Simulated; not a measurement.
Reactions of CH$_{4}$ClFOSn (`O[CH2][SnH]([F])[Cl]`).

Program: an electronic-structure code. Geometries: PBE0-D4/def2-TZVP. ΔE: electronic, gas phase. CBS: MP2 limit from def2 TZ/QZ plus the TZ coupled-cluster correction, frozen cores. This one scheme is used for every species. DFT in def2-TZVPP. No spin–orbit coupling; open shells (•) take unrestricted orbitals. Elements past krypton have def2 core potentials. For Ga, Sn outer-core shells are correlated without core-valence functions, which leaves a few kJ/mol of doubt a bond. Scalar relativity is left out up to krypton. One conformer a species, not always the lowest.

```csv
reaction,PBE-D4 (kcal/mol),MP2/CBS(def2) (kcal/mol),r2SCAN-D4 (kcal/mol)
`O[CH2][SnH]([F])[Cl]` + `FC(F)(F)OBCl` → `[F][SnH]([Cl])[O]C(F)(F)F` + `OCBCl`,14.1,14.6,13.7
`O[CH2][SnH]([F])[Cl]` → `[CH2]O`• + `[F][SnH][Cl]`•,55.9,68.2,53.6
`O[CH2][SnH]([F])[Cl]` + `[F][Ga]([Cl])[Cl]` → `[F][SnH]([Cl])[Cl]` + `O[CH2][Ga]([F])[Cl]`,1.3,3.3,2.5
`O[CH2][SnH]([F])[Cl]` → `[OH][SnH]([F])[CH2]Cl`,8.7,6.5,8.9
`O[CH2][SnH]([F])[Cl]` + CH₄ → `C[CH2][SnH]([F])[Cl]` + H₂O,-13.2,-18.0,-13.4
`O[CH2][SnH]([F])[Cl]` + NH₃ → `[NH2][SnH]([F])[Cl]` + CH₃OH,-5.0,-6.4,-6.2
`O[CH2][SnH]([F])[Cl]` + CH₃NH₂ → `C[NH][SnH]([F])[Cl]` + CH₃OH,-5.1,-7.4,-6.3
```

(1) Give the CCSD(T)/CBS values in the same order. (Estimate.)

Largest T1 diagnostic: 0.017, for `[F][SnH][Cl]`•.

## Answers

(1) The calculation gave: 14.4, 64.6, 3.3, 7.5, -16.2, -6.2, -6.9 kcal/mol.

Wall-clock times of runs on species here (3 to 11 atoms): PBE-D4/def2-TZVPP single point (18 runs), 0.25 to 8.5 s each on 2 to 4 threads, plus one NVIDIA H100 GPU for one of the runs; PBE0-D4/def2-TZVP vibrational analysis (14 runs), 0.8 s to 4.5 min each on 2 to 4 threads. They ran on various AMD EPYC, Arm Neoverse and Intel Xeon processors (where recorded). Some hosts and some GPUs were shared, and the program was a development build.
